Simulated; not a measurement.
Values are calculated unless marked as measured or tabulated.
All-electron atom: Rf2+ in [Rn] 5f14 7s2 (the NIST ground configuration).

Level of theory: Dirac Kohn-Sham, PBE, spin-unpolarised, spherical densities, point nucleus (a radial shooting solver on a logarithmic mesh with Libxc functionals).

Energy parts (Ry):
| part | energy |
|---|---|
| total | -77556.4783 |
| kinetic | 104085.1114 |
| electron-nucleus | -208601.5173 |
| Hartree | 28172.5852 |
| exchange-correlation | -1212.6576 |

Orbitals (lengths in bohr, moments of r in powers of bohr):
1s1/2: occ. 2; eigenvalue (Ry) -11598.36; <r> 0.01119; small-component weight 1.72e-01
2s1/2: occ. 2; eigenvalue (Ry) -2276.444; <r> 0.04609; small-component weight 4.17e-02
2p1/2: occ. 2; eigenvalue (Ry) -2201.217; <r> 0.03659; small-component weight 4.18e-02
2p3/2: occ. 4; eigenvalue (Ry) -1671.254; <r> 0.04864; small-component weight 3.32e-02
3s1/2: occ. 2; eigenvalue (Ry) -597.0903; <r> 0.1211; small-component weight 1.45e-02
3p1/2: occ. 2; eigenvalue (Ry) -563.3726; <r> 0.1129; small-component weight 1.45e-02
3p3/2: occ. 4; eigenvalue (Ry) -437.3701; <r> 0.1344; small-component weight 1.19e-02
3d3/2: occ. 4; eigenvalue (Ry) -387.6191; <r> 0.1151; small-component weight 1.18e-02
3d5/2: occ. 6; eigenvalue (Ry) -364.2929; <r> 0.1211; small-component weight 1.12e-02
4s1/2: occ. 2; eigenvalue (Ry) -163.6734; <r> 0.2607; small-component weight 5.51e-03
4p1/2: occ. 2; eigenvalue (Ry) -148.0491; <r> 0.2574; small-component weight 5.40e-03
4p3/2: occ. 4; eigenvalue (Ry) -113.2450; <r> 0.2977; small-component weight 4.42e-03
4d3/2: occ. 4; eigenvalue (Ry) -89.61373; <r> 0.2904; small-component weight 4.20e-03
4d5/2: occ. 6; eigenvalue (Ry) -83.61300; <r> 0.3016; small-component weight 3.98e-03
4f5/2: occ. 6; eigenvalue (Ry) -52.48275; <r> 0.2827; small-component weight 3.63e-03
4f7/2: occ. 8; eigenvalue (Ry) -50.77782; <r> 0.2880; small-component weight 3.54e-03
5s1/2: occ. 2; eigenvalue (Ry) -39.79335; <r> 0.5250; small-component weight 1.97e-03
5p1/2: occ. 2; eigenvalue (Ry) -33.23010; <r> 0.5390; small-component weight 1.86e-03
5p3/2: occ. 4; eigenvalue (Ry) -23.90859; <r> 0.6225; small-component weight 1.47e-03
5d3/2: occ. 4; eigenvalue (Ry) -14.56516; <r> 0.6733; small-component weight 1.24e-03
5d5/2: occ. 6; eigenvalue (Ry) -13.20923; <r> 0.7010; small-component weight 1.16e-03
6s1/2: occ. 2; eigenvalue (Ry) -7.04164; <r> 1.139; small-component weight 4.96e-04
6p1/2: occ. 2; eigenvalue (Ry) -5.00644; <r> 1.254; small-component weight 4.06e-04
6p3/2: occ. 4; eigenvalue (Ry) -3.47374; <r> 1.515; small-component weight 2.75e-04
5f5/2: occ. 6; eigenvalue (Ry) -2.75349; <r> 0.9248; small-component weight 6.93e-04
5f7/2: occ. 8; eigenvalue (Ry) -2.53350; <r> 0.9533; small-component weight 6.59e-04
7s1/2: occ. 2; eigenvalue (Ry) -1.49393; <r> 2.829; small-component weight 7.99e-05
6d3/2: occ. 0; eigenvalue (Ry) -1.39625; <r> 2.167; small-component weight 1.27e-04
6d5/2: occ. 0; eigenvalue (Ry) -1.29772; <r> 2.294; small-component weight 1.12e-04
7p1/2: occ. 0; eigenvalue (Ry) -1.08284; <r> 3.336; small-component weight 5.73e-05
7p3/2: occ. 0; eigenvalue (Ry) -0.89219; <r> 3.895; small-component weight 4.44e-05

The highest occupied level is 7s1/2 at -20.326 eV. The density falls to 0.001 e/bohr^3 at r = 4.25 bohr. For comparison, the ionisation energy in NIST's Atomic Spectra Database is 23.84 eV (theoretical). In exact Kohn-Sham theory the highest level is minus the ionisation energy, but local and semilocal functionals leave it too shallow, through self-interaction and a potential that decays too fast; potentials with the right tail come closer. Summed over all electrons, <r^2> = 61.29 bohr^2, which gives a Langevin (diamagnetic) susceptibility term of -48.5 x 10^-6 cm^3/mol.

Time and hardware: the calculation behind this took 0.4 s on one thread (processor not recorded).
